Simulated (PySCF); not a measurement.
Series: H-ended aluminium nitride flakes. Gas-phase values, no solvent. Each species was relaxed from one start; no search for lower structures was made at this level. Strings in code marks are SMILES.

Computed with CAM-B3LYP-D3(BJ)/def2-SVP // B3LYP-D3(BJ)/def2-SVP (PySCF 2.14.0). All candidates: neutral, multiplicity 1. Delta-SCF ions had no search for a lower state. 

| Quantity | Result |
|---|---|
| vertical ionisation energy (Delta-SCF) | 8.80 eV |
| HOMO–LUMO gap | 8.81 eV |
| LUMO | 0.59 eV |

Problem. Name which member has these values.
A) aluminium nitride flake of 4 rings (pyrene shape) `[NH]1[AlH][N]2[AlH][NH][Al]3[NH][AlH][NH][Al]4[NH][AlH][N]([AlH]1)[Al]2[N]34`
B) aluminium nitride flake of 1 rings (benzene shape) `[NH]1[AlH][NH][AlH][NH][AlH]1`
C) aluminium nitride flake of 2 rings (naphthalene shape) `[NH]1[AlH][NH][Al]2[NH][AlH][NH][AlH][N]2[AlH]1`

Solution. C, aluminium nitride flake of 2 rings (naphthalene shape) `[NH]1[AlH][NH][Al]2[NH][AlH][NH][AlH][N]2[AlH]1`. The others give aluminium nitride flake of 4 rings (pyrene shape) `[NH]1[AlH][N]2[AlH][NH][Al]3[NH][AlH][NH][Al]4[NH][AlH][N]([AlH]1)[Al]2[N]34`: 8.63 eV, 8.38 eV, 0.25 eV; aluminium nitride flake of 1 rings (benzene shape) `[NH]1[AlH][NH][AlH][NH][AlH]1`: 9.17 eV, 9.49 eV, 1.01 eV
